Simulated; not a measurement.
A set of 12 reactions (carbene extrusion), with CCSD(T)/CBS values in kJ/mol:

```csv
reaction,ΔE
`FCCI` → `CI` + `[CH]F`,375.2
`OC[SiH2]F` → `[CH2]` (triplet) + `O[SiH2]F`,250.7
`[CH3][SbH][OH]` → `[CH2]` (triplet) + `[OH][SbH2]`,471.0
`FCSS` → `[CH]F` + `SS`,371.8
`C[S][GeH]([CH3])[Cl]` → `[CH2]` (triplet) + `[CH3][GeH]([SH])[Cl]`,417.9
`B/C(O)=C/C` → `[CH2]` (triplet) + `BC(=C)O`,452.5
`[CH3][Mg][Br]` → `[CH2]` (triplet) + `[MgH][Br]`,472.8
`C=CC(=O)OC` → `[CH2]` (triplet) + `C=CC(=O)O`,394.8
`[CH3][Ga]([F])[I]` → `[CH2]` (triplet) + `[F][GaH][I]`,484.9
`CC[SiH2]P` → `[CH2]` (triplet) + `C[SiH2]P`,425.6
`C[Si](F)(F)Cl` → `[CH2]` (triplet) + `F[SiH](F)Cl`,494.7
`C[CH2][SbH][SH]` → `[CH2]` (triplet) + `[CH3][SbH][SH]`,433.1
```

Calculated with an electronic-structure code (gas phase, PBE0-D4/def2-TZVP geometries, no zero-point term in ΔE). CCSD(T)/CBS adds triple-zeta CCSD(T) − MP2 to the extrapolated MP2 energy (def2 sets, frozen cores). This one scheme is used for every species. Functionals use def2-TZVPP. B3LYP here is the variant with VWN-RPA as its local correlation; programs differ in this. Triplets are unrestricted, without spin–orbit coupling. def2 core potentials past Kr. For Br, Ga, Ge, I, Mg, Sb outer-core shells are correlated without core-valence functions, which leaves a few kJ/mol of doubt a bond. Scalar relativity is left out up to krypton. Each species was taken in one conformer, which may not be the lowest.

(1) Give the mean, mean absolute and largest difference (level minus CCSD(T)/CBS, kJ/mol) for: PBE-D4, PBE0-D4, B3LYP-D4, ωB97X-V, B2PLYP, PBE, r2SCAN, PBE0, B3LYP, HF/def2-TZVPP, MP2/def2-TZVPP, SCS-MP2/def2-QZVPP, HF/CBS(def2), MP2/CBS(def2). (An estimate is asked.)

The largest T1 diagnostic in the set is 0.018, for `[CH]F` (customary mark 0.02).

CCSD(T)/CBS is a level of theory with its own doubt, and the functionals carry their triple-zeta basis error, so these figures describe this set and don't rank the functionals.

## Answers

(1) The calculation gave: 
```json
{"level": "PBE-D4", "mean": "8.8", "mean absolute": "8.8", "largest": "24.6"}
{"level": "PBE0-D4", "mean": "1.5", "mean absolute": "8.3", "largest": "26.7"}
{"level": "B3LYP-D4", "mean": "-6.8", "mean absolute": "7.2", "largest": "-14.6"}
{"level": "ωB97X-V", "mean": "8.0", "mean absolute": "8.2", "largest": "19.2"}
{"level": "B2PLYP", "mean": "-9.2", "mean absolute": "9.2", "largest": "-13.9"}
{"level": "PBE", "mean": "2.5", "mean absolute": "5.4", "largest": "18.9"}
{"level": "r2SCAN", "mean": "-17.1", "mean absolute": "23.7", "largest": "-29.1"}
{"level": "PBE0", "mean": "-3.9", "mean absolute": "10.6", "largest": "20.7"}
{"level": "B3LYP", "mean": "-16.7", "mean absolute": "16.7", "largest": "-23.4"}
{"level": "HF/def2-TZVPP", "mean": "-135.2", "mean absolute": "135.2", "largest": "-162.5"}
{"level": "MP2/def2-TZVPP", "mean": "4.4", "mean absolute": "5.6", "largest": "22.6"}
{"level": "SCS-MP2/def2-QZVPP", "mean": "8.6", "mean absolute": "8.6", "largest": "10.5"}
{"level": "HF/CBS(def2)", "mean": "-135.4", "mean absolute": "135.4", "largest": "-162.1"}
{"level": "MP2/CBS(def2)", "mean": "16.2", "mean absolute": "16.2", "largest": "30.9"}
```

Wall-clock times of runs on species here (3 to 13 atoms): PBE-D4/def2-TZVPP single point (26 runs), 0.5 to 13 s each on 2 to 4 threads, plus one NVIDIA H100 GPU for one of the runs; B3LYP-D4/def2-TZVPP single point (26 runs), 0.66 to 17 s each on 2 to 4 threads, plus one NVIDIA H100 GPU for one of the runs; wB97X-V/def2-TZVPP single point (26 runs), 0.96 to 32 s each on 2 to 4 threads, plus one NVIDIA H100 GPU for one of the runs; MP2/def2-QZVPP single point (20 runs), 3.7 to 74 s each on 2 to 4 threads, plus one NVIDIA H100 GPU for one of the runs; PBE0-D4/def2-TZVP relaxation (26 runs), 2.4 to 96 s each on 2 to 4 threads, plus one NVIDIA H100 GPU for 2 of the runs; PBE0-D4/def2-TZVP vibrational analysis (24 runs), 1.9 s to 6.5 min each on 2 to 4 threads, plus one NVIDIA H100 GPU for 2 of the runs. They ran on various AMD EPYC, Arm Neoverse and Intel Xeon processors (where recorded). Some hosts and some GPUs were shared, so the times are rough. The program was a development build.
